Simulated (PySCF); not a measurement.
**MOF across the fourth-period p block**

Level: PBE0, basis family def2-TZVP, no relativity.

Each entry is the lowest minimum that a search over a few typed start shapes (and spin states, where more than one is plausible) found, or that minimum re-optimised at the stated level; isomers with ligand–ligand bonds, or fragments after loss of a ligand pair, can lie lower. Open shells are unrestricted; no spin–orbit coupling; PySCF with density fitting.

```json
{"molecule": "GaOF", "2S+1": "1", "point group": "C∞v", "mean bond to the central atom (Å)": "1.677", "lowest ω (cm⁻¹)": "183", "atomisation (kJ/mol)": "852", "gap (eV)": "5.66", "distinct angles (°)": "180"}
{"molecule": "AsOF", "2S+1": "1", "point group": "Cs", "mean bond to the central atom (Å)": "1.670", "lowest ω (cm⁻¹)": "315", "atomisation (kJ/mol)": "929", "gap (eV)": "5.73", "distinct angles (°)": "106"}
{"molecule": "BrOF", "2S+1": "1", "point group": "Cs", "mean bond to the central atom (Å)": "1.712", "lowest ω (cm⁻¹)": "261", "atomisation (kJ/mol)": "419", "gap (eV)": "4.28", "distinct angles (°)": "108"}
```

Left out of the table are members whose search was unfinished or whose lowest solution was spin-contaminated, unstable, very soft or bonded differently.

Time and hardware: 3 timed runs behind this (inputs of 3 atoms) took 15 to 41 s of wall time each, on 2 to 4 threads of AMD EPYC 9R45 (Zen 5) or Arm Neoverse N1 (where recorded). Some hosts were shared with other jobs.
